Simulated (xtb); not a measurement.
GeI (SMILES [Ge][I]), doublet, at a GFN2-xTB geometry; GFN2-xTB with ALPB(water) (xtb).

Starting point, a job that works:

Input for xtb:
```
$ xtb mol.xyz --gfn 2 --chrg 0 --uhf 1 --alpb water --json

# file mol.xyz
2

Ge    -0.00000000    -0.00000000    -1.58877700
I      0.00000000     0.00000000     0.95926159
```

It converges to -5.76265 Eh.

Edit:
```diff
-$ xtb mol.xyz --gfn 2 --chrg 0 --uhf 1 --alpb water --json
+$ xtb mol.xyz --gfn 3 --chrg 0 --uhf 1 --alpb water --json
```

Q: What happens when this is run?

A: --gfn 3 names no method. The program accepts it and gives the same energy as the correct input, -5.76265 Eh, so here the slip does no harm.

Edit:
```diff
-$ xtb mol.xyz --gfn 2 --chrg 0 --uhf 1 --alpb water --json
+$ xtb mol.xyz --gfn 2 --chrg 0 --uhf 2 --alpb water --json
```

Q: What happens when this is run?

A: --uhf was given the multiplicity, not the number of unpaired electrons. The program accepts it and gives the same energy as the correct input, -5.76265 Eh, so here the slip does no harm.

Edit:
```diff
-$ xtb mol.xyz --gfn 2 --chrg 0 --uhf 1 --alpb water --json
+$ xtb mol.xyz --gfn 2 --uhf 1 --alpb water --json
+# file .CHRG
+1
+
```

Q: Predict the outcome of the edited job.

A: A .CHRG file left from another job sets the charge, as no --chrg was typed. The run ends without an error, but with the wrong result: -5.40624 Eh against -5.76265 Eh for the correct input (223.7 kcal/mol). Signs: gap 2.89 eV in place of 0.00 eV; gradient norm 0.044 Eh/bohr in place of 0.005 Eh/bohr.

Edit:
```diff
-$ xtb mol.xyz --gfn 2 --chrg 0 --uhf 1 --alpb water --json
+$ xtb mol.xyz --gfn 2 --chrg 0 --uhf 1 --alpb water --gnf2 --json
```

Q: What happens when this is run?

A: An option is misspelt. The program ignores the option; the run is otherwise unchanged.
